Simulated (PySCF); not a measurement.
# Finite-field polarisability of Ta²⁺ (tantalum, charge +2)

[Xe] 4f14 5d3, high-spin 4F determinant. All numbers are calculated (PySCF 2.14, scalar relativity through the core potential, in aug-cc-pwCVDZ-PP with ECP60MDF (6s6p5d3f, 70 functions)). Frozen: 5s2 5p6. Energy changes in a uniform field (μhartree):

| axis | F (au) | HF | MP2 | CCSD | CCSD(T) |
| --- | --- | --- | --- | --- | --- |
| x | 0.0039 | -101.554 | -102.188 | -103.125 | -103.185 |
| x | 0.0078 | -406.295 | -408.834 | -412.584 | -412.825 |
| y | 0.0039 | -101.554 | -102.188 | -103.125 | -103.185 |
| y | 0.0078 | -406.295 | -408.834 | -412.584 | -412.825 |
| z | 0.0039 | -101.554 | -102.188 | -103.125 | -103.185 |
| z | 0.0078 | -406.295 | -408.834 | -412.584 | -412.825 |

Task: Derive α along x at CCSD(T) from the two fields.

Result: With ΔE = −αF²/2 − γF⁴/24, α = −(16 ΔE(F) − ΔE(2F))/(6F²) = 13.57 bohr³.

Task: And the mean polarisability at each level?

Result: HF 13.35, MP2 13.44, CCSD 13.56, CCSD(T) 13.57 bohr³.

Spin-orbit coupling, absent here, splits the open shell strongly.

A double-zeta set is small for polarisabilities.
